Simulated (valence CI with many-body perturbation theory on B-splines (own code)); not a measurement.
Mt⁷⁶⁺: electric-dipole lines

Level of theory: valence CI with perturbative core correlation (CI+MBPT): five valence electrons over a frozen Dirac-Fock core [Ar] 3d10, radial functions for each j: 9 s, 9 p, 8 d, 6 f, 3 g, 1 h, with the one-electron correlation potential Σ1 (screened to all orders), the two-electron term Σ2, the three-electron term Σ3, Breit, model QED; selected single and double excitations, second order for the rest (own B-spline code, finite nucleus).

The last digits are not significant, and no measured levels were compared; by estimate large intervals hold to a few tenths of a per cent, small ones and those within an open d or f shell to about a per cent. Among the levels kept, up to 600 cm⁻¹ of a level comes from second order outside the variational space, and about a tenth of that is noise between levels of different J, which matters for small intervals.

Lines 151 to 200 of 239 in falling wavelength, among levels below 1589.6 eV, chosen from the strongest by gf and those to the six lowest levels. Wavelengths and rates use the calculated energies. Electric multipoles are in the length gauge, E1 and E2 with the static RPA response of the core. Weak lines are less certain than strong ones. Lines between different terms over intervals too small for the method are left out, as are lines whose strength nearly cancels. The highest levels of a list are the least certain.

Levels are named by their leading jj configuration (3d3/2^4 stands for four electrons in 3d with j = 3/2), which in mixed levels can hold well under half, so a name can repeat and another be missing. Letters in brackets count levels of one name in rising energy.

| λ vac (nm) | Upper | Lower | A (s⁻¹) | S (a.u.) with core polarisation | S without |
| --- | --- | --- | --- | --- | --- |
| 2.616 | (4s^2 4p1/2 4p3/2 4f5/2) J=5/2 [b] | (4s^2 4p1/2 4p3/2 4d3/2) J=3/2 [a] | 1.26e+11 | 6.67e-03 | 6.93e-03 |
| 2.612 | (4s^2 4p1/2 4p3/2 4d5/2) J=7/2 [a] | (4s^2 4p1/2^2 4f5/2) J=5/2 | 1.04e+08 | 7.35e-06 | 7.63e-06 |
| 2.606 | (4s^2 4p1/2 4p3/2 4f5/2) J=5/2 [b] | (4s^2 4p1/2 4p3/2 4d3/2) J=5/2 [a] | 2.44e+11 | 1.28e-02 | 1.33e-02 |
| 2.593 | (4s 4p1/2^2 4p3/2 4d5/2) J=3/2 [b] | (4s 4p1/2^2 4p3/2^2) J=5/2 | 7.67e+10 | 2.64e-03 | 2.74e-03 |
| 2.587 | (4s^2 4p1/2 4p3/2 4f5/2) J=9/2 | (4s^2 4p1/2 4p3/2 4d3/2) J=7/2 | 3.23e+12 | 2.76e-01 | 2.87e-01 |
| 2.570 | (4s 4p1/2^2 4p3/2 4d5/2) J=5/2 [b] | (4s 4p1/2^2 4p3/2^2) J=5/2 | 1.18e+11 | 5.91e-03 | 6.15e-03 |
| 2.561 | (4s^2 4p1/2 4p3/2 4f5/2) J=3/2 [b] | (4s^2 4p1/2 4p3/2 4d3/2) J=3/2 [a] | 1.94e+11 | 6.44e-03 | 6.69e-03 |
| 2.544 | (4s^2 4p1/2 4p3/2 4d5/2) J=3/2 [a] | (4s^2 4p1/2^2 4f5/2) J=5/2 | 2.38e+09 | 7.76e-05 | 8.06e-05 |
| 2.527 | (4s^2 4p1/2 4p3/2 4d5/2) J=5/2 [a] | (4s^2 4p1/2^2 4f5/2) J=5/2 | 1.73e+10 | 8.25e-04 | 8.57e-04 |
| 2.523 | (4s^2 4p1/2 4d3/2 4d5/2) J=5/2 [b] | (4s^2 4p1/2 4p3/2 4d3/2) J=5/2 [a] | 1.06e+11 | 5.02e-03 | 5.22e-03 |
| 2.520 | (4s^2 4p1/2 4d3/2 4d5/2) J=7/2 [b] | (4s^2 4p1/2 4p3/2 4d3/2) J=7/2 | 1.53e+11 | 9.69e-03 | 1.01e-02 |
| 2.473 | (4s^2 4p1/2 4d3/2 4d5/2) J=7/2 [b] | (4s^2 4p1/2 4p3/2 4d3/2) J=5/2 [a] | 1.40e+11 | 8.35e-03 | 8.68e-03 |
| 2.452 | (4s^2 4p1/2 4p3/2 4d5/2) J=5/2 [b] | (4s^2 4p1/2^2 4f5/2) J=5/2 | 1.09e+10 | 4.75e-04 | 4.95e-04 |
| 2.436 | (4s^2 4p1/2 4p3/2 4d5/2) J=7/2 [b] | (4s^2 4p1/2^2 4f5/2) J=5/2 | 3.64e+10 | 2.08e-03 | 2.15e-03 |
| 2.431 | (4s^2 4p1/2 4p3/2^2) J=3/2 | (4s^2 4p1/2^2 4d3/2) J=3/2 | 1.56e+05 | 4.43e-09 | 3.31e-09 |
| 2.414 | (4s^2 4p1/2 4p3/2 4d5/2) J=3/2 [b] | (4s^2 4p1/2^2 4f5/2) J=5/2 | 3.37e+09 | 9.35e-05 | 9.74e-05 |
| 2.389 | (4s^2 4p1/2 4p3/2^2) J=5/2 | (4s^2 4p1/2^2 4d3/2) J=3/2 | 3.45e+10 | 1.39e-03 | 1.45e-03 |
| 2.337 | (4s^2 4p1/2 4p3/2^2) J=1/2 | (4s^2 4p1/2^2 4d3/2) J=3/2 | 9.42e+06 | 1.19e-07 | 1.30e-07 |
| 1.614 | (4s 4p1/2^2 4d3/2^2) J=3/2 | (4s^2 4p1/2 4p3/2^2) J=5/2 | 2.89e+07 | 2.40e-07 | 2.52e-07 |
| 1.595 | (4s 4p1/2^2 4d3/2^2) J=3/2 | (4s^2 4p1/2 4p3/2^2) J=3/2 | 4.02e+03 | 3.22e-11 | 3.33e-11 |
| 1.594 | (4s 4p1/2^2 4d3/2^2) J=5/2 | (4s^2 4p1/2 4p3/2^2) J=5/2 | 9.51e+07 | 1.14e-06 | 1.20e-06 |
| 1.576 | (4s 4p1/2^2 4d3/2^2) J=5/2 | (4s^2 4p1/2 4p3/2^2) J=3/2 | 3.35e+07 | 3.88e-07 | 4.04e-07 |
| 1.514 | (4s 4p1/2^2 4d3/2^2) J=3/2 | (4s^2 4p1/2^2 4f5/2) J=5/2 | 6.27e+08 | 4.29e-06 | 4.51e-06 |
| 1.496 | (4s 4p1/2^2 4d3/2^2) J=5/2 | (4s^2 4p1/2^2 4f5/2) J=5/2 | 4.77e+09 | 4.73e-05 | 4.96e-05 |
| 1.484 | (4s 4p1/2^2 4p3/2 4d3/2) J=5/2 [a] | (4s^2 4p1/2^2 4d5/2) J=5/2 | 1.14e+09 | 1.10e-05 | 1.13e-05 |
| 1.482 | (4s 4p1/2^2 4p3/2 4d3/2) J=3/2 [a] | (4s^2 4p1/2^2 4d5/2) J=5/2 | 1.61e+08 | 1.04e-06 | 1.08e-06 |
| 1.467 | (4s 4p1/2^2 4p3/2 4d3/2) J=7/2 | (4s^2 4p1/2^2 4d5/2) J=5/2 | 1.09e+11 | 1.36e-03 | 1.42e-03 |
| 1.440 | (4s 4p1/2^2 4p3/2 4d3/2) J=3/2 [b] | (4s^2 4p1/2^2 4d5/2) J=5/2 | 1.30e+10 | 7.65e-05 | 7.98e-05 |
| 1.428 | (4s 4p1/2^2 4p3/2 4d3/2) J=5/2 [b] | (4s^2 4p1/2^2 4d5/2) J=5/2 | 1.00e+10 | 8.65e-05 | 9.07e-05 |
| 1.340 | (4s^2 4p1/2 4d3/2^2) J=5/2 | (4s^2 4p1/2^2 4d5/2) J=5/2 | 2.66e+08 | 1.89e-06 | 1.98e-06 |
| 1.284 | (4s^2 4p1/2 4d3/2^2) J=3/2 | (4s^2 4p1/2^2 4d5/2) J=5/2 | 2.33e+10 | 9.74e-05 | 1.02e-04 |
| 1.243 | (4s 4p1/2^2 4p3/2 4d3/2) J=5/2 [a] | (4s^2 4p1/2^2 4d3/2) J=3/2 | 8.57e+10 | 4.87e-04 | 5.09e-04 |
| 1.242 | (4s 4p1/2^2 4p3/2 4d5/2) J=5/2 [a] | (4s^2 4p1/2^2 4d5/2) J=5/2 | 2.67e+12 | 1.51e-02 | 1.58e-02 |
| 1.242 | (4s 4p1/2^2 4p3/2 4d3/2) J=3/2 [a] | (4s^2 4p1/2^2 4d3/2) J=3/2 | 6.92e+11 | 2.62e-03 | 2.73e-03 |
| 1.241 | (4s 4p1/2^2 4p3/2 4d3/2) J=1/2 [a] | (4s^2 4p1/2^2 4d3/2) J=3/2 | 2.42e+10 | 4.56e-05 | 4.77e-05 |
| 1.239 | (4s 4p1/2^2 4p3/2^2) J=5/2 | (4s^2 4p1/2^2 4p3/2) J=3/2 | 3.89e+12 | 2.19e-02 | 2.28e-02 |
| 1.232 | (4s 4p1/2^2 4p3/2 4d5/2) J=7/2 [a] | (4s^2 4p1/2^2 4d5/2) J=5/2 | 9.47e+11 | 7.00e-03 | 7.29e-03 |
| 1.229 | (4s 4p1/2^2 4p3/2 4d5/2) J=3/2 [a] | (4s^2 4p1/2^2 4d5/2) J=5/2 | 1.79e+12 | 6.56e-03 | 6.84e-03 |
| 1.219 | (4s 4p1/2^2 4p3/2 4d5/2) J=7/2 [b] | (4s^2 4p1/2^2 4d5/2) J=5/2 | 1.23e+13 | 8.81e-02 | 9.19e-02 |
| 1.212 | (4s 4p1/2^2 4p3/2 4d3/2) J=3/2 [b] | (4s^2 4p1/2^2 4d3/2) J=3/2 | 9.81e+12 | 3.45e-02 | 3.59e-02 |
| 1.207 | (4s 4p1/2^2 4p3/2^2) J=1/2 | (4s^2 4p1/2^2 4p3/2) J=3/2 | 9.83e+12 | 1.70e-02 | 1.78e-02 |
| 1.205 | (4s 4p1/2^2 4p3/2^2) J=3/2 | (4s^2 4p1/2^2 4p3/2) J=3/2 | 1.81e+13 | 6.26e-02 | 6.52e-02 |
| 1.203 | (4s 4p1/2^2 4p3/2 4d3/2) J=5/2 [b] | (4s^2 4p1/2^2 4d3/2) J=3/2 | 1.97e+13 | 1.02e-01 | 1.06e-01 |
| 1.203 | (4s 4p1/2^2 4p3/2 4d5/2) J=3/2 [b] | (4s^2 4p1/2^2 4d5/2) J=5/2 | 1.15e+13 | 3.95e-02 | 4.12e-02 |
| 1.201 | (4s 4p1/2^2 4p3/2 4d3/2) J=1/2 [b] | (4s^2 4p1/2^2 4d3/2) J=3/2 | 1.60e+13 | 2.73e-02 | 2.85e-02 |
| 1.198 | (4s 4p1/2^2 4p3/2 4d5/2) J=5/2 [b] | (4s^2 4p1/2^2 4d5/2) J=5/2 | 1.00e+13 | 5.10e-02 | 5.32e-02 |
| 1.151 | (4s^2 4p1/2 4d3/2 4d5/2) J=7/2 [a] | (4s^2 4p1/2^2 4d5/2) J=5/2 | 6.89e+09 | 4.15e-05 | 4.32e-05 |
| 1.148 | (4s^2 4p1/2 4d3/2 4d5/2) J=5/2 [a] | (4s^2 4p1/2^2 4d5/2) J=5/2 | 8.73e+11 | 3.91e-03 | 4.09e-03 |
| 1.147 | (4s^2 4p1/2 4p3/2 4d3/2) J=5/2 [a] | (4s^2 4p1/2^2 4p3/2) J=3/2 | 9.39e+09 | 4.20e-05 | 4.40e-05 |
| 1.145 | (4s^2 4p1/2 4p3/2 4d3/2) J=3/2 [a] | (4s^2 4p1/2^2 4p3/2) J=3/2 | 1.65e+12 | 4.89e-03 | 5.11e-03 |

Timing: the calculation behind this took 6.3 min of wall time on one thread of Intel Xeon Platinum 8375C (Ice Lake). The host was shared, so the time is rough.
